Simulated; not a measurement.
Consider the hydrogenolysis of the Si–F bond: `C[Si@@H](Cl)S[Si@@H](F)Cl` + H₂ → `C[SiH](Cl)S[SiH2]Cl` + H–F.

Computed with an electronic-structure code on PBE0-D4/def2-TZVP structures; ΔE is electronic, products minus reactants. CCSD(T)/CBS is the MP2 limit (def2-TZVPP, def2-QZVPP) plus CCSD(T) − MP2 in def2-TZVPP, frozen cores. This one scheme is used for every species. DFT in def2-TZVPP. B3LYP here is the variant with VWN-RPA as its local correlation; programs differ in this. Each species was taken in one conformer, which may not be the lowest.

| level | ΔE (kJ/mol) |
| --- | --- |
| PBE-D4 | 117.9 |
| B3LYP | 122.1 |

Q: What does CCSD(T)/CBS give? (Estimate.)

A: Computed: +120.2 kJ/mol. The listed levels differ from it by -2.3, 1.9 kJ/mol.

Largest T1 diagnostic among the species: 0.011.

The D4 term adds +3.3 kJ/mol with B3LYP and +1.8 kJ/mol with PBE0; it sums over pairs of atoms, weighted by their polarisabilities, and B3LYP, whose exchange is more repulsive, gets the larger term.

CCSD(T)/CBS has its own doubt, a few kJ/mol and more with outer-core shells, so smaller differences from it don't rank the levels.

Wall times of runs on species here: PBE0-D4/def2-TZVP relaxation (4 runs), 0.15 to 26 s each. They ran on 2 threads of AMD EPYC 7R13 (where recorded), plus one NVIDIA H100 GPU for 2 of the runs. Some shared hosts and GPUs; development build.
